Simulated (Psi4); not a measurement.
Input for Psi4:
```
memory 2 GB

molecule {
-1 1
S    -0.00537468   -0.04815724    1.21841919
C     0.01986202    1.30772605   -0.16320033
C    -0.01696070   -1.17565525   -0.08708173
C     0.01720962    0.81295480   -1.37105401
C    -0.00405720   -0.62093181   -1.32562868
H     0.03299419    2.30566269    0.24093354
H    -0.03341327   -2.22952851    0.16092592
H    -0.00990838   -1.25018105   -2.21477794
}

set {
  basis sto-3g
}

energy('ccsd(t)')
print_variables()
```

Problem. What does this run give for the nuclear repulsion energy, coupled-cluster correlation energy (without the perturbative part)?

Solution. 
```json
{
  "nuclear_repulsion_energy": "188.7204 Eh",
  "coupled-cluster correlation energy (without the perturbative part)": "-0.3094 Eh"
}
```

A gas-phase anion may not be bound at this level; its values then depend on the basis.
